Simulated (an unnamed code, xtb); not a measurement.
CH4Al2B: 9 structures ranked

9 gas-phase structures of CH4Al2B, found in a search over its isomers (lower ones may exist). Each was relaxed with GFN2-xTB; where two conformers were screened, the lower at r2SCAN-D4/def2-SVP is listed:

A. a doublet given by its coordinates
B. `[BH]1[CH][AlH][AlH]1`, a doublet
C. `B[C]1[AlH][AlH]1`, a doublet
D. `[AlH2][C]1[BH][AlH]1`, a doublet
E. `[AlH2][B]=[C][AlH2]`, a doublet
F. `B=[CH][AlH][AlH]`, a doublet
G. `B[C@@H]1[Al][AlH]1`, a doublet
H. `B=[CH][Al][AlH2]`, a doublet
I. a doublet given by its coordinates

A (Å):

```
atom    x (Å)    y (Å)    z (Å)
   C  -0.8021   0.2123  -0.8880
  Al   0.3796   0.1876  -2.4941
  Al   0.2013   2.2686  -0.8848
   B  -1.2052   1.1684   0.1548
   H   1.2387   1.2653  -3.2953
   H   0.4600  -1.1716  -3.2739
   H  -1.2583  -0.7935  -0.8967
   H  -1.9377   1.1679   1.0657
```

Close contacts (Å): C1–Al2 1.99, C1–B4 1.47, Al2–Al3 2.64, Al3–B4 2.07, C1–H7 1.10, Al2–H5 1.59, Al2–H6 1.57, B4–H8 1.17.

I (Å):

```tsv
atom	x (Å)	y (Å)	z (Å)
C	-0.6715	-0.1597	0.2413
Al	0.0116	-1.5473	-1.0531
Al	0.8541	0.8682	-0.5314
B	-1.6199	0.1573	1.1985
H	0.9092	-2.7581	-0.6192
H	-0.6524	-1.8164	-2.4482
H	-2.4186	0.3925	1.9917
H	1.8821	2.0965	-0.7851
```

Close contacts (Å): C1–Al2 2.02, C1–Al3 2.00, C1–B4 1.38, Al2–Al3 2.61, Al2–H5 1.57, Al2–H6 1.57, Al3–H8 1.62, B4–H7 1.15.

Q: Which do you expect lowest at r2SCAN-D4/def2-SVP, and how would the others follow?

A: Calculated order at r2SCAN-D4/def2-SVP: G (0.0), D (0.4), A (4.1), I (8.6), C (11.7), B (11.8), H (29.3), F (35.2), E (38.4) kcal/mol. Less than 1 kcal/mol parts G and D; C and B, so the order within those pairs means little.

Energies above the lowest of each column, in kcal/mol:

```json
{"structure": "G", "GFN2-xTB": "21.7", "HF/STO-3G": "8.4", "r2SCAN-D4/def2-SVP": "0.0"}
{"structure": "D", "GFN2-xTB": "12.0", "HF/STO-3G": "9.1", "r2SCAN-D4/def2-SVP": "0.4"}
{"structure": "A", "GFN2-xTB": "22.8", "HF/STO-3G": "10.6", "r2SCAN-D4/def2-SVP": "4.1"}
{"structure": "I", "GFN2-xTB": "0.0", "HF/STO-3G": "30.8", "r2SCAN-D4/def2-SVP": "8.6"}
{"structure": "C", "GFN2-xTB": "15.5", "HF/STO-3G": "51.4", "r2SCAN-D4/def2-SVP": "11.7"}
{"structure": "B", "GFN2-xTB": "18.9", "HF/STO-3G": "19.5", "r2SCAN-D4/def2-SVP": "11.8"}
{"structure": "H", "GFN2-xTB": "24.2", "HF/STO-3G": "70.1", "r2SCAN-D4/def2-SVP": "29.3"}
{"structure": "F", "GFN2-xTB": "25.4", "HF/STO-3G": "76.5", "r2SCAN-D4/def2-SVP": "35.2"}
{"structure": "E", "GFN2-xTB": "23.6", "HF/STO-3G": "0.0", "r2SCAN-D4/def2-SVP": "38.4"}
```

r2SCAN-D4/def2-SVP puts G lowest, with D within 1 kcal/mol; GFN2-xTB picks I, HF/STO-3G picks E. Some further structures that were screened fall inside this span and aren't listed. Flexible structures stand in one conformer each, not always the lowest. No reliable frequencies are at hand for these structures. Open shells are spin-unrestricted, some with notable spin contamination.

Over these structures GFN2-xTB departs from r2SCAN-D4/def2-SVP by 10.9 kcal/mol on average once a common shift is removed. The r2SCAN-D4/def2-SVP energy: about 3.9 s on a shared host. (unnamed code, xtb 6.7.1.)

Hardware used for the timed runs behind this: 2 threads of Intel Xeon Platinum 8259CL (Skylake/Cascade Lake). The machines were shared with other jobs. The unnamed code was a development build.
